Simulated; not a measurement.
Computed order of ionisation of americium. At each step one electron was removed from each of the four highest sub-shells of the ion before, moves of one valence electron (up to charge 6) and mostly the configuration listed by NIST too were tried, and the lowest configuration was kept. Calculated with a radial shooting solver on a logarithmic mesh with Libxc functionals: scalar-relativistic Kohn-Sham, r2SCAN, spin-polarised, spherical densities, finite nucleus; meta-GGA in the generalised Kohn-Sham scheme; Fermi nuclear charge, rms radius of each element as measured or else 0.836 A^(1/3) + 0.57 fm. Open shells are filled with parallel spins first.

species  lowest configuration found                 NIST configuration  margin to the next tried (eV)  IE (eV)  NIST IE (eV)       kind
Am                     [Rn] 5f7 7s2                               same                          1.440    5.469         5.974       exp.
Am+                    [Rn] 5f7 7s1                               same                          2.262   11.931          11.7  semi-emp.
Am2+                       [Rn] 5f7                               same                          4.470   24.161          21.7  semi-emp.
Am3+                       [Rn] 5f6                               same                          9.145   38.534          36.8  semi-emp.
Am4+                       [Rn] 5f5                               same                         13.299   54.176            50     theory
Am5+                       [Rn] 5f4                               same                         13.222   70.889            68     theory
Am6+                       [Rn] 5f3                               same                         11.325   88.543            95     theory
Am7+                       [Rn] 5f2  [Hg] 5f3 6p5 lies 9.206 eV higher                          9.206   107.04           110     theory
Am8+                       [Rn] 5f1             differs (not computed)                          6.900   126.30           125     theory
Am9+                           [Rn]             differs (not computed)                          4.442   148.12           141     theory
Am10+                      [Hg] 6p5             differs (not computed)                         38.237   162.66           163     theory
Am11+                      [Hg] 6p4             differs (not computed)                         39.283   176.87           184     theory
Am12+                      [Hg] 6p3             differs (not computed)                         40.532   197.90           206     theory
Am13+                      [Hg] 6p2                               same                         34.734   213.36           225     theory

Reference values: NIST Atomic Spectra Database (exp. = measured, semi-emp. = semi-empirical, theory = theoretical value adopted there). Open shells are spherical and high-spin; term and fine-structure splittings are not resolved. Spin-orbit splitting is averaged out at the scalar-relativistic level. Tried without a valid solution: [Rn] 5f8 7s1.

Beside tabulated values, note that scalar-relativistic runs lack spin-orbit coupling.

Cost: 15 timed runs behind this needed 0.39 to 11 s of wall time each (median 0.47 s), on one thread (processor not recorded).
